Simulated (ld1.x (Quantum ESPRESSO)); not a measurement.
What the settings do to the RRKJ potential of francium

Base potential:

francium (Fr), norm-conserving RRKJ (Kleinman–Bylander form), made with ld1.x (Quantum ESPRESSO) 7.5 (LDA (PZ), scalar-relativistic). Core [Xe] 4f14 5d10, reference 6s2 6p6 6d0 7s0 7p0 (charge +1). Waves: 6s (bound): rc 2.80 bohr; 6p (bound): rc 3.25 bohr; 6d (bound, empty): rc 3.60 bohr. Local part: the d channel. Core correction: none. rho0 = 0.001.

Cutoffs, loose and tight: the cutoffs (Ry, on a coarse ladder) from which the occupation-weighted sum of valence levels, in a spherical-Bessel basis at the reference potential, stays within 10 and 1 mRy of its value at 400 Ry. They do not see the model core or the augmentation charge, which bear on the density cutoff. Test errors are all-electron minus pseudo excitation energies from the reference, over the configurations 6s2 6p6 6d0 7s1 7p0; 6s2 6p6 6d0 7s0.5 7p0; 6s2 6p6 6d0 7s0 7p1; 6s2 6p5 6d0 7s1 7p0; 6s2 6p6 6d0.5 7s0.5 7p0; 6s1 6p6 6d0 7s1 7p0; 6s2 6p6 6d1 7s0 7p0 (two spin-polarised tests are not counted in the largest error). A dash means not determined; rows that change the core or the reference have their own tests.

| change | outcome | cutoff, loose | cutoff, tight | bound ghosts | largest test error (meV) |
| --- | --- | --- | --- | --- | --- |
| base | generated | 18 Ry | 21 Ry | none | +596 |
| all radii scaled by about 0.76 (s 2.14, p 2.48, d 2.74 bohr) | generated | 30 Ry | 40 Ry | none | +491 |
| all radii scaled by about 0.96 (s 2.68, p 3.10, d 3.44 bohr) | generated | 18 Ry | 21 Ry | none | +523 |
| all radii scaled by about 1.08 (s 3.04, p 3.52, d 3.90 bohr) | generated | 18 Ry | 18 Ry | none | no test is counted, since the test run did not reproduce the reference configuration |
| all radii scaled by about 1.18 (s 3.30, p 3.84, d 4.24 bohr) | generated | 15 Ry | 18 Ry | none | no test is counted, since the test run did not reproduce the reference configuration |
| all radii scaled by about 1.40 (s 3.92, p 4.54, d 5.04 bohr) | generated | 10 Ry | 12 Ry | none | no test is counted, since the test run did not reproduce the reference configuration |

Task: What comes out with this change to the base: all radii scaled by about 0.88 (s 2.46, p 2.86, d 3.18 bohr)?

Result: outcome: generated; cutoff, loose: 18 Ry; cutoff, tight: 21 Ry; bound ghosts: none; largest test error (meV): +400.

Task: What comes out with this change to the base: all radii scaled by about 1.24 (s 3.48, p 4.04, d 4.46 bohr)?

Result: outcome: generated; cutoff, loose: 12 Ry; cutoff, tight: 15 Ry; bound ghosts: none; largest test error (meV): no test is counted, since the test run did not reproduce the reference configuration.

Reading the sweep of the scale of all radii (base = 1) (base included, trends over the rows without a ghost): The loose cutoff falls from 30 Ry at 0.76 to 10 Ry at 1.4. A larger radius leaves more room for a smooth pseudo-wave, so fewer plane waves are needed; a smaller one forces it to follow the all-electron wave where it bends sharply. The median size of the test errors (rows with all tests solved) is not monotonic: lowest 73.6 meV at 0.88, highest 108.8 meV at 1.

Run times: 8 timed runs behind this needed 3 to 9.4 s of wall time each (median 4.9 s), on one thread (processor not recorded).
